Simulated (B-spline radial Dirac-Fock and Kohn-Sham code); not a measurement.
# How core holes in Ru³⁺ decay

System: Ru³⁺, 1s2 2s2 2p6 3s2 3p6 3d10 4s2 4p6 4d5, inside a Watson sphere of charge -3 and radius 2.4 Å (a model of the Madelung potential; inside it an electron's potential energy is raised by 18.0 eV).

The run's input, task.json:

```json
{"items": [{
  "Z": 44,
  "q": 3,
  "cfg": [[1, 0, 2], [2, 0, 2], [2, 1, 6], [3, 0, 2], [3, 1, 6], [3, 2, 10], [4, 0, 2], [4, 1, 6], [4, 2, 5]],
  "A": 102,
  "rrms": 4.4809,
  "watson": [-3, 2.4],
  "do": ["binding", "quiet", "decay"],
  "holes": ["K", "L1", "L2", "L3", "M1", "M2", "M3", "M4", "M5", "N1", "N2", "N3"]
}]}
```

Launch: `python xray_run.py task.json out`

Model: one-electron (LDA, Dirac) transition rates at Dirac-Fock energies. Program: a B-spline atomic structure program.

Partial widths are in eV. Coster-Kronig decay leaves a hole in the same principal shell; its rates are the weakest part of the model, often 1.5 to 2.5 times too large and more for N holes. Holes without an open Auger channel, or with an unreliable SCF state, are not listed.

| hole | radiative | Auger | Coster-Kronig | total | fluorescence yield | lifetime (fs) |
| --- | --- | --- | --- | --- | --- | --- |
| K | 4.13 | 1.08 | 0 | 5.21 | 0.793 | 0.126 |
| L1 | 0.0560 | 1.11 | 5.24 | 6.40 | 0.00875 | 0.103 |
| L2 | 0.0864 | 1.65 | 0.251 | 1.99 | 0.0434 | 0.331 |
| L3 | 0.0834 | 1.80 | 0 | 1.88 | 0.0444 | 0.350 |
| M1 | 0.00103 | 0.211 | 8.30 | 8.51 | 0.000121 | 0.0774 |
| M2 | 0.000908 | 0.242 | 3.05 | 3.29 | 0.000276 | 0.200 |
| M3 | 0.000823 | 0.250 | 3.39 | 3.65 | 0.000226 | 0.181 |
| M4 | 5.99e-05 | 0.185 | 0 | 0.185 | 0.000324 | 3.56 |
| M5 | 5.45e-05 | 0.191 | 0 | 0.191 | 0.000286 | 3.45 |
| N1 | 3.34e-05 | 0 | 0.276 | 0.276 | 0.000121 | 2.39 |
| N2 | 3.64e-05 | 0 | 3.41 | 3.41 | ? | ? |
| N3 | 3.16e-05 | 0 | 4.01 | 4.01 | 7.87e-06 | 0.164 |

**Question.** What are the fluorescence yield and the lifetime of the N2 hole?

**Answer.** The yield is the radiative width over the total, 1.07e-05, and the lifetime is ħ/Γ = 0.193 fs.

Values without a named source are computed, but for edge energies of neutral atoms, which are taken from tables.
